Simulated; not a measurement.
Input:

Input:
```yaml
crystal:
  periodic: [false, false, false]
  atoms:
    - {symbol: In, position_ang: [-0.13683617, -0.18693350, -0.23208144]}
    - {symbol: O, position_ang: [0.64354274, 0.98234673, 1.27948728]}
    - {symbol: H, position_ang: [1.55663064, 1.30096774, 1.13609229]}
basis:
  gaussian:
    orbitals: def2-TZVPD
hamiltonian:
  xc: {name: r2SCAN0}
total_charge: 1
magnetization: {spin_polarized: true, initial_magnetization: 1}
output: {forces: true}
```

Predict the final energy.

-265.68741 Eh (r2SCAN0/def2-TZVPD). The basis has 105 functions.
